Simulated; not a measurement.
All-electron atom: Pr+ in [Kr] 4d10 4f3 5s2 5p5.75 6s1 5d0.25 (fractional occupations, a model configuration).

Calculated with a radial shooting solver on a logarithmic mesh with Libxc functionals: scalar-relativistic Kohn-Sham, exchange-only B88, spin-polarised, spherical densities, point nucleus; open shells are filled with parallel spins first (spin-orbit coupling, left out, can overturn this in heavy ions).

Energy parts (eV):
total: -251291.05
kinetic: 266990.27
electron-nucleus: -609451.10
Hartree: 96976.70
exchange: -5806.91

Orbitals (lengths in bohr, moments of r in powers of bohr):
| orbital | occ. | eigenvalue (eV) | <r^4> |
|---|---|---|---|
| 1s up | 1 | -41828.29 | 1.644e-06 |
| 1s down | 1 | -41828.27 | 1.644e-06 |
| 2s up | 1 | -6733.358 | 0.0002697 |
| 2s down | 1 | -6733.337 | 0.0002697 |
| 2p up | 3 | -6025.502 | 0.0001980 |
| 2p down | 3 | -6025.480 | 0.0001980 |
| 3s up | 1 | -1456.651 | 0.01087 |
| 3s down | 1 | -1455.879 | 0.01085 |
| 3p up | 3 | -1232.504 | 0.01136 |
| 3p down | 3 | -1231.733 | 0.01134 |
| 3d up | 5 | -917.7277 | 0.009362 |
| 3d down | 5 | -917.1239 | 0.009334 |
| 4s up | 1 | -294.4269 | 0.2787 |
| 4s down | 1 | -292.1585 | 0.2781 |
| 4p up | 3 | -221.2356 | 0.3672 |
| 4p down | 3 | -218.9330 | 0.3662 |
| 4d up | 5 | -116.6151 | 0.6187 |
| 4d down | 5 | -114.2565 | 0.6180 |
| 5s up | 1 | -45.1425 | 9.546 |
| 5s down | 1 | -43.1412 | 9.760 |
| 5p up | 3 | -27.4275 | 19.19 |
| 5p down | 2.75 | -25.6550 | 19.45 |
| 6s up | 1 | -8.3135 | 492.7 |
| 5d up | 0.25 | -7.4329 | 189.5 |
| 4f up | 3 | -7.3898 | 12.74 |
| 5d down | 0 | -5.7698 | 200.3 |
| 4f down | 0 | -5.1340 | 15.47 |

The highest occupied level is 4f up at -7.390 eV. Summed over all electrons, <r^2> = 63.34 bohr^2, which gives a Langevin (diamagnetic) susceptibility term of -50.2 x 10^-6 cm^3/mol. The density falls to 0.001 e/bohr^3 at r = 4.70 bohr.

Cost: the calculation behind this took 0.3 s (wall time) on one thread (processor not recorded).
